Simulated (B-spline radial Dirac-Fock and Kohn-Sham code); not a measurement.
Core-level shifts of nobelium with charge state

Model: relaxed Dirac-Fock hole states (ΔSCF) with Breit and QED corrections and a finite nucleus. Program: a radial B-spline solver. Each ion is free and in its tabulated ground configuration. Electron correlation is not included.

Reference: No⁷⁹⁺, [Ar] 3d5, with K 155895.7 eV, L1 35725.4 eV, L3 28327.1 eV, M1 13556.1 eV, M3 11485.4 eV, Kα1 (K-L3) 127568.6 eV, Kβ1 (K-M3) 144410.4 eV, Lℓ (L3-M1) 14771.0 eV. Shifts from it, in eV (a dash: the subshell is empty, belongs to an open shell averaged over j, or its hole state is left out as unreliable):

| ion | configuration | K | L1 | L3 | M1 | M3 | Kα1 | Kβ1 | Lℓ |
| --- | --- | --- | --- | --- | --- | --- | --- | --- | --- |
| No⁸⁰⁺ | [Ar] 3d4 | ? | ? | ? | ? | ? | ? | ? | ? |
| No⁸¹⁺ | [Ar] 3d3 | +534.5 | +514.9 | +511.1 | +388.1 | +370.4 | +23.47 | +164.16 | +123.00 |
| No⁸²⁺ | [Ar] 3d2 | +805.6 | +775.6 | +769.9 | +584.0 | +557.5 | +35.77 | +248.11 | +185.85 |
| No⁸³⁺ | [Ar] 3d1 | +1079.3 | +1038.6 | +1030.9 | +781.3 | +746.0 | +48.45 | +333.30 | +249.58 |
| No⁸⁴⁺ | [Ne] 3s2 3p6 | +1355.6 | +1303.7 | +1294.0 | +979.8 | +935.8 | +61.51 | +419.73 | +314.21 |

Q: Give the missing shifts for No⁸⁰⁺.

A: K +266.0, L1 +256.3, L3 +254.4, M1 +193.4, M3 +184.5, Kα1 +11.55, Kβ1 +81.46, Lℓ +61.06 (eV).

Over this range K (1s) moves by +1355.6 eV and Kα1 by +61.5 eV: a line is a difference of two levels that shift in the same direction.

Values without a named source are computed, but for edge energies of neutral atoms, which are taken from tables.
